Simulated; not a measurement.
A set of 12 reactions (isomerisation), with CCSD(T)/CBS values in kJ/mol:

```
                                          reaction      ΔE
                  `OC[S][GeH3]` → `C[O][GeH2][SH]`   -77.3
                         `C[SiH2]BO` → `BO[SiH2]C`  -115.9
          `F[C@H]1[C@H](F)[C@H]1F` → `CC(F)=C(F)F`   -80.1
                               `CC(N)CN` → `CNCCN`    39.5
                         `CC(=N)SBO` → `C=C(N)SBO`     4.9
           `N[CH2][GaH][SiH3]` → `C[SiH](N)[GaH2]`  -135.4
                    `CC1OC[SiH2]1` → `C=CCO[SiH3]`  -116.9
                     `C[SiH]1OB1O` → `OC[SiH]1BO1`   241.2
        `B[NH][Al]([CH3])[CH3]` → `BNC[CH2][AlH2]`   189.5
               `B/C=C(\F)Cl` → `F[C@H]1B[C@@H]1Cl`   116.1
`C=C[SiH](Cl)N[SiH2]Cl` → `C=CN([SiH2]Cl)[SiH2]Cl`    61.5
          `C[SiH](F)N[SiH3]` → `N[SiH2]C(F)[SiH3]`   344.0
```

Gas-phase electronic energies from the program, PBE0-D4/def2-TZVP geometries. CCSD(T)/CBS adds triple-zeta CCSD(T) − MP2 to the extrapolated MP2 energy (def2 sets, frozen cores). DFT in def2-TZVPP. B3LYP here is the variant with VWN-RPA as its local correlation; programs differ in this. For Ga, Ge outer-core shells are correlated without core-valence functions, which leaves a few kJ/mol of doubt a bond. Scalar relativity is left out up to krypton. Each species was taken in one conformer, which may not be the lowest. Close contacts that the SMILES don't draw, and that count in the energies: Al···N 2.27 Å in `BNC[CH2][AlH2]`.

(1) Give the mean, mean absolute and largest difference (level minus CCSD(T)/CBS, kJ/mol) for: PBE0-D4, B3LYP-D4, ωB97M-V, B2PLYP, PBE, r2SCAN, PBE0, HF/def2-TZVPP, MP2/def2-TZVPP, CCSD(T)/def2-TZVPP, MP2/def2-QZVPP, HF/CBS(def2), MP2/CBS(def2), CCSD/CBS(def2). (Estimate.)

The largest T1 diagnostic in the set is 0.015, for `OC[SiH]1BO1` (customary mark 0.02).

CCSD(T)/CBS is a level of theory with its own doubt, and the functionals carry their triple-zeta basis error, so these figures describe this set and don't rank the functionals.

Answers

(1) The program gave:
```json
{"level": "PBE0-D4", "mean": "0.4", "mean absolute": "8.7", "largest": "24.4"}
{"level": "B3LYP-D4", "mean": "-2.5", "mean absolute": "4.2", "largest": "-13.0"}
{"level": "ωB97M-V", "mean": "-0.9", "mean absolute": "3.4", "largest": "9.3"}
{"level": "B2PLYP", "mean": "-0.8", "mean absolute": "4.4", "largest": "8.4"}
{"level": "PBE", "mean": "0.5", "mean absolute": "10.9", "largest": "-31.7"}
{"level": "r2SCAN", "mean": "0.6", "mean absolute": "4.5", "largest": "11.7"}
{"level": "PBE0", "mean": "0.8", "mean absolute": "8.2", "largest": "22.4"}
{"level": "HF/def2-TZVPP", "mean": "-3.9", "mean absolute": "12.4", "largest": "-40.2"}
{"level": "MP2/def2-TZVPP", "mean": "1.3", "mean absolute": "4.9", "largest": "11.7"}
{"level": "CCSD(T)/def2-TZVPP", "mean": "-0.2", "mean absolute": "2.1", "largest": "5.3"}
{"level": "MP2/def2-QZVPP", "mean": "1.4", "mean absolute": "4.9", "largest": "14.3"}
{"level": "HF/CBS(def2)", "mean": "-4.1", "mean absolute": "13.2", "largest": "-41.7"}
{"level": "MP2/CBS(def2)", "mean": "1.6", "mean absolute": "4.9", "largest": "14.5"}
{"level": "CCSD/CBS(def2)", "mean": "-0.3", "mean absolute": "2.4", "largest": "-4.3"}
```

Wall-clock times of runs on species here (8 to 15 atoms): PBE0-D4/def2-TZVPP single point (24 runs), 1.4 to 4.9 s each on 2 to 4 threads, plus one NVIDIA H100 GPU for 2 of the runs; B3LYP-D4/def2-TZVPP single point (24 runs), 2.1 to 7.5 s each on 2 to 4 threads, plus one NVIDIA H100 GPU for 2 of the runs; wB97M-V/def2-TZVPP single point (24 runs), 4.8 to 16 s each on 2 to 4 threads, plus one NVIDIA H100 GPU for 2 of the runs; MP2/def2-QZVPP single point (24 runs), 3.1 to 39 s each on 2 to 4 threads, plus one NVIDIA H100 GPU for 3 of the runs; PBE0-D4/def2-TZVP vibrational analysis (11 runs), 63 s to 3.1 min each on 2 to 4 threads, plus one NVIDIA H100 GPU for one of the runs; CCSD(T)/def2-TZVPP single point (24 runs), 3.4 s to 15 min each on 2 to 4 threads, plus one NVIDIA H100 GPU for 3 of the runs. They ran on various AMD EPYC, Arm Neoverse and Intel Xeon processors (where recorded). Some hosts and some GPUs were shared, and the program was a development build.
